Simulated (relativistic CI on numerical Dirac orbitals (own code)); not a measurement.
# Energy levels of Ts L

Method of calculation: Dirac-Coulomb-Breit CI, separate exchange-only KLI orbitals for each configuration, model QED, unscaled Slater integrals (own radial code, finite nucleus).

CI space (outside the closed core [Kr] 4d10 4f14): 5s2 5p6, 5s2 5p5 5d, 5s2 5p5 5f, 5s 5p6 5d, 5s2 5p5 5g, 5s 5p6 5f, 5s2 5p5 6s, 5s 5p6 5g, 5p6 5d2, 5p5 5d3, 5p5 5d2 5f, 5p5 5d2 5g, 5p5 5d2 6s. Double excitations out of closed p, d and f shells are left out; levels of such configurations are missing from the list, as are those of other unlisted configurations, and high levels can miss mixing partners.

```tsv
No.	Configuration	Term	J	E (eV)	%	Landé g	Lifetime (s)
1	5s2 5p6	1S	0	0.00	100		
2	5s2 5p5 5d	3P°	0	177.67	100		
3	5s2 5p5 5d	3P°	1	183.53	64	1.148	2.70e-11
4	5s2 5p5 5d	3F°	3	185.15	55	1.064	8.03e-03
5	5s2 5p5 5d	3D°	2	186.42	54	1.067	6.93e-03
6	5s2 5p5 5d	3F°	4	236.86	100	1.245	1.26e-06
7	5s2 5p5 5d	1D°	2	239.30	47	1.202	9.56e-07
8	5s2 5p5 5d	3D°	3	244.34	70	1.230	9.10e-07
9	5s2 5p5 5d	1P°	1	262.67	59	1.003	3.08e-13
10	5s2 5p5 5f	3D	1	471.34	100	0.495	4.87e-13
11	5s2 5p5 5f	3D	2	476.83	61	0.969	4.63e-13
12	5s2 5p5 5f	3G	4	477.16	55	1.033	4.34e-13
13	5s2 5p5 5f	3F	3	479.86	52	0.999	4.22e-13
14	5s2 5p5 5f	3G	5	490.09	100	1.195	6.22e-13
15	5s2 5p5 5f	1F	3	493.00	46	1.132	6.35e-13
16	5s2 5p5 5f	3F	4	496.64	70	1.173	6.09e-13
17	5s2 5p5 5f	1D	2	499.92	64	0.968	6.96e-13
18	5s2 5p5 5d	3F°	2	537.98	74	0.761	1.59e-09
19	5s2 5p5 5d	3D°	1	553.78	46	0.835	7.25e-14
20	5s2 5p5 6s	3P°	2	589.88	93	1.479	7.80e-10
21	5s2 5p5 6s	1P°	1	593.25	66	1.161	1.09e-13
22	5s2 5p5 5d	3P°	2	594.72	43	1.297	1.17e-09
23	5s2 5p5 5d	3F°	3	596.25	43	1.105	1.46e-09
24	5s 5p6 5d	3D	1	675.07	99	0.494	7.09e-14
25	5s 5p6 5d	3D	2	677.92	67	1.105	7.61e-14
26	5s2 5p5 5g	3F°	2	717.18	100	0.663	8.23e-13
27	5s2 5p5 5g	3F°	3	720.94	73	0.998	8.45e-13
28	5s2 5p5 5g	3H°	5	721.12	55	1.019	7.85e-13
29	5s2 5p5 5g	3H°	6	722.41	100	1.163	9.00e-13
30	5s2 5p5 5g	3G°	4	724.69	61	1.021	7.79e-13
31	5s2 5p5 5g	1G°	4	726.13	59	1.056	8.80e-13
32	5s2 5p5 5g	1F°	3	728.42	63	0.914	9.04e-13
33	5s2 5p5 5g	3G°	5	728.66	70	1.138	8.79e-13
34	5s 5p6 5d	3D	3	729.12	99	1.326	7.83e-14
35	5s 5p6 5d	1D	2	735.82	67	1.049	7.76e-14
36	5s2 5p5 5f	3G	3	831.85	73	0.820	4.32e-13
37	5s2 5p5 5f	3F	2	838.40	44	0.885	4.07e-13
38	5s2 5p5 5f	3D	3	848.80	53	1.198	4.88e-13
39	5s2 5p5 5f	3G	4	849.09	41	1.079	6.27e-13
40	5s2 5p5 6s	3P°	0	947.26	100		4.66e-10
41	5s2 5p5 6s	3P°	1	948.24	66	1.325	4.30e-13
42	5s 5p6 5f	3F°	2	968.80	100	0.662	6.56e-14
43	5s 5p6 5f	3F°	3	969.80	71	1.053	6.64e-14
44	5s 5p6 5f	3F°	4	982.86	99	1.244	7.02e-14
45	5s 5p6 5f	1F°	3	987.47	71	1.020	6.89e-14
46	5s2 5p5 5g	3H°	4	1076.58	72	0.857	7.87e-13
47	5s2 5p5 5g	3G°	3	1080.64	42	0.913	6.80e-13
48	5s2 5p5 5g	3F°	4	1080.72	56	1.153	6.91e-13
49	5s2 5p5 5g	3H°	5	1080.98	39	1.063	9.07e-13
50	5s 5p6 5g	3G	3	1212.63	100	0.746	7.38e-14
51	5s 5p6 5g	3G	4	1213.35	89	1.040	7.21e-14
52	5s 5p6 5g	3G	5	1215.52	100	1.196	7.22e-14
53	5s 5p6 5g	1G	4	1218.51	89	1.002	7.32e-14
54	5p6 5d2	3F	2	1354.45	70	0.778	
55	5p6 5d2	3P	0	1363.29	65		
56	5p6 5d2	3F	3	1408.50	100	1.078	
57	5p6 5d2	3P	2	1412.38	50	1.169	
58	5p6 5d2	3P	1	1413.77	100	1.496	
59	5p6 5d2	1G	4	1414.04	75	1.056	
60	5p6 5d2	3F	4	1465.71	75	1.184	
61	5p6 5d2	1D	2	1468.99	48	1.203	
62	5p6 5d2	1S	0	1478.34	66		
63	5p5 5d3(2D)	3D°	2	1534.36	28	1.090	
64	5p5 5d3(4F)	5D°	1	1536.99	24	1.036	
65	5p5 5d3(2D)	3P°	0	1537.35	50		
66	5p5 5d3(2D)	3F°	3	1539.19	26	1.065	
67	5p5 5d3(4F)	5F°	3	1584.18	37	1.275	
68	5p5 5d3(4P)	5S°	2	1586.75	25	1.472	
69	5p5 5d3(4F)	5G°	4	1586.91	29	1.185	
70	5p5 5d3(4F)	5D°	2	1589.22	39	1.142
```

Energies count from the lowest computed level; ° marks odd parity; lifetimes are radiative, by E1, M1, E2, M2, E3 decay to levels of this space only; some are left blank where a channel outside the calculation adds to the decay or the decay crosses a small, uncertain gap. Percentages are summed over parent terms; the parents shown are those of the largest component, closed shells are left out there.

The mean weight of the leading LS term, summed over parents, in these 70 levels is 67 %, and that of the leading jj configuration (from the same eigenvectors) 97 %, so jj coupling describes them better and the LS labels are nominal.

At this charge energies of transitions that change n are usually good to better than 1 %, and those within a shell (Δn = 0) to a few per cent.

LS names give the leading component of a level, which can be under half, so a name can repeat, a term be missing and a line seem to break the LS rules.

The run behind this took 2.1 s of wall time on one thread of Arm Neoverse N1. The host was shared with other jobs, which can slow a run.
